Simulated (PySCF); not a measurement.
Isomers of C6H11F3.

All values: CAM-B3LYP/def2-SVPD (PySCF) at PBE0-D3(BJ)/def2-SVP geometries, gas phase, one conformer each. Core orbitals are frozen in the response; Δα² is half the sum of the squared differences of the principal polarisabilities.

Question: Rank by vertical ionisation energy (ΔSCF), highest first.
A. `[CH3:1][C@@H:2]([CH2:3][F:4])[C@@H:5]([CH3:6])[CH:7]([F:8])[F:9]` with C1–C2–C3–F4 -178°, C1–C2–C5–C6 -50°, C2–C5–C7–F8 51°
B. `[CH3:1][C@H:2]([F:3])[CH2:4][CH2:5][CH2:6][CH:7]([F:8])[F:9]` with C1–C2–C4–C5 179°, C2–C4–C5–C6 -177°, C4–C5–C6–C7 -179°, C5–C6–C7–F8 180°
C. `[CH3:1][CH2:2][CH2:3][C@@H:4]([CH3:5])[C:6]([F:7])([F:8])[F:9]` with C1–C2–C3–C4 176°, C2–C3–C4–C5 66°

Answer: C (11.63 eV), B (11.44 eV), A (11.21 eV).

Question: Rank by polarisability anisotropy Δα, lowest first.
A. `[CH3:1][C@H:2]([F:3])[CH2:4][CH2:5][CH2:6][CH:7]([F:8])[F:9]` with C1–C2–C4–C5 179°, C2–C4–C5–C6 -177°, C4–C5–C6–C7 -179°, C5–C6–C7–F8 180°
B. `[CH3:1][CH:2]([CH3:3])[C@H:4]([CH3:5])[C:6]([F:7])([F:8])[F:9]` with C1–C2–C4–C5 -73°
C. `[CH3:1][CH2:2][CH2:3][C@@H:4]([CH3:5])[C:6]([F:7])([F:8])[F:9]` with C1–C2–C3–C4 176°, C2–C3–C4–C5 66°
D. `[CH3:1][C:2]([F:3])([F:4])[C:5]([CH3:6])([CH3:7])[CH2:8][F:9]` with C1–C2–C5–C6 61°, C2–C5–C8–F9 180°

Answer: D (0.84 Å³), B (1.14 Å³), C (2.32 Å³), A (3.05 Å³).

All values together:

| SMILES | μ (D) | HOMO (eV) | LUMO (eV) | α (Å³) | Δα (Å³) | ΔSCF removal energy (eV) |
| --- | --- | --- | --- | --- | --- | --- |
| CC(C)[C@H](C)C(F)(F)F | 2.46 | -10.76 | 1.17 | 11.13 | 1.14 | – |
| C[C@@H](CF)[C@@H](C)C(F)F | 2.03 | -10.46 | 1.18 | 11.09 | 0.99 | 11.21 |
| CCCCCC(F)(F)F | 2.65 | -10.75 | 1.24 | 11.42 | 3.16 | – |
| CC(C)(CF)CC(F)F | 3.57 | -10.65 | 1.07 | 11.16 | 1.04 | 11.41 |
| CC(F)(F)C(C)(C)CF | 2.31 | -10.58 | 1.17 | 11.01 | 0.84 | 11.32 |
| C[C@H](C(F)F)[C@@H](C)CF | 3.40 | -10.57 | 1.15 | 11.09 | 1.22 | 11.36 |
| C[C@H](F)CCCC(F)F | 2.43 | -10.69 | 1.25 | 11.38 | 3.05 | 11.44 |
| CCC[C@@H](C)C(F)(F)F | 2.62 | -10.81 | 1.24 | 11.26 | 2.32 | 11.63 |
| CC[C@@](C)(F)CC(F)F | 2.43 | -10.64 | 1.20 | 11.13 | 1.30 | 11.38 |

Conformers: `[CH3:1][CH:2]([CH3:3])[C@H:4]([CH3:5])[C:6]([F:7])([F:8])[F:9]` with C1–C2–C4–C5 -73°; `[CH3:1][C@@H:2]([CH2:3][F:4])[C@@H:5]([CH3:6])[CH:7]([F:8])[F:9]` with C1–C2–C3–F4 -178°, C1–C2–C5–C6 -50°, C2–C5–C7–F8 51°; `[CH3:1][CH2:2][CH2:3][CH2:4][CH2:5][C:6]([F:7])([F:8])[F:9]` with C1–C2–C3–C4 179°, C2–C3–C4–C5 180°, C3–C4–C5–C6 178°; `[CH3:1][C:2]([CH3:3])([CH2:4][F:5])[CH2:6][CH:7]([F:8])[F:9]` with C1–C2–C4–F5 -177°, C1–C2–C6–C7 -179°, C2–C6–C7–F8 -67°; `[CH3:1][C:2]([F:3])([F:4])[C:5]([CH3:6])([CH3:7])[CH2:8][F:9]` with C1–C2–C5–C6 61°, C2–C5–C8–F9 180°; `[CH3:1][C@H:2]([CH:3]([F:4])[F:5])[C@@H:6]([CH3:7])[CH2:8][F:9]` with C1–C2–C3–F4 59°, C1–C2–C6–C7 -77°, C2–C6–C8–F9 52°; `[CH3:1][C@H:2]([F:3])[CH2:4][CH2:5][CH2:6][CH:7]([F:8])[F:9]` with C1–C2–C4–C5 179°, C2–C4–C5–C6 -177°, C4–C5–C6–C7 -179°, C5–C6–C7–F8 180°; `[CH3:1][CH2:2][CH2:3][C@@H:4]([CH3:5])[C:6]([F:7])([F:8])[F:9]` with C1–C2–C3–C4 176°, C2–C3–C4–C5 66°; `[CH3:1][CH2:2][C@@:3]([CH3:4])([F:5])[CH2:6][CH:7]([F:8])[F:9]` with C1–C2–C3–C4 67°, C2–C3–C6–C7 -59°, C3–C6–C7–F8 74°.

A dash marks a removal energy that wasn't run or isn't settled.

Cost: 9 timed runs behind this (TDDFT CAM-B3LYP/def2-SVPD; inputs of 20 atoms) took 4.2 to 19 min of wall time each (median 11 min), on one thread of various AMD EPYC and Arm Neoverse processors. The hosts were shared, so the times are rough.
